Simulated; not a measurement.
Ac2+, 87 electrons, occupied as [Rn] 7s1 (the NIST ground configuration).

Calculated with a radial shooting solver on a logarithmic mesh with Libxc functionals: scalar-relativistic Kohn-Sham, AM05, spin-unpolarised, spherical densities, finite nucleus; Fermi nuclear charge, rms radius 5.6697 fm.

Energy parts (Ry):
total: -51356.8318
kinetic: 59536.4924
electron-nucleus: -129206.0228
Hartree: 19176.5104
exchange-correlation: -863.8117

Orbitals (lengths in bohr, moments of r in powers of bohr; r(90%) holds 90 % of the orbital's charge):
1s: occ. 2; eigenvalue (Ry) -7859.107; <r^4> 2.338e-07; r(90%) 0.0265
2s: occ. 2; eigenvalue (Ry) -1452.022; <r^4> 0.00003253; r(90%) 0.0940
2p: occ. 6; eigenvalue (Ry) -1220.660; <r^4> 0.00002867; r(90%) 0.0910
3s: occ. 2; eigenvalue (Ry) -362.8766; <r^4> 0.001152; r(90%) 0.228
3p: occ. 6; eigenvalue (Ry) -298.0513; <r^4> 0.001341; r(90%) 0.238
3d: occ. 10; eigenvalue (Ry) -238.6773; <r^4> 0.001032; r(90%) 0.223
4s: occ. 2; eigenvalue (Ry) -90.88742; <r^4> 0.02380; r(90%) 0.484
4p: occ. 6; eigenvalue (Ry) -69.66883; <r^4> 0.03262; r(90%) 0.524
4d: occ. 10; eigenvalue (Ry) -47.27663; <r^4> 0.04165; r(90%) 0.559
4f: occ. 14; eigenvalue (Ry) -23.16833; <r^4> 0.05185; r(90%) 0.590
5s: occ. 2; eigenvalue (Ry) -20.33410; <r^4> 0.4572; r(90%) 1.01
5p: occ. 6; eigenvalue (Ry) -13.91108; <r^4> 0.7584; r(90%) 1.15
5d: occ. 10; eigenvalue (Ry) -6.93200; <r^4> 1.684; r(90%) 1.40
6s: occ. 2; eigenvalue (Ry) -4.01574; <r^4> 11.41; r(90%) 2.26
6p: occ. 6; eigenvalue (Ry) -2.48972; <r^4> 26.10; r(90%) 2.78
7s: occ. 1; eigenvalue (Ry) -1.07478; <r^4> 322.9; r(90%) 5.22

The highest occupied level is 7s at -14.623 eV. Summed over all electrons, <r^2> = 67.73 bohr^2, which gives a Langevin (diamagnetic) susceptibility term of -53.6 x 10^-6 cm^3/mol. The density falls to 0.001 e/bohr^3 at r = 4.53 bohr. The electron density at the nucleus is 5.295e+06 e/bohr^3 (large components only).

The run behind this took 0.23 s on one thread of Arm Neoverse N1. The host was shared with other jobs, which can slow a run.
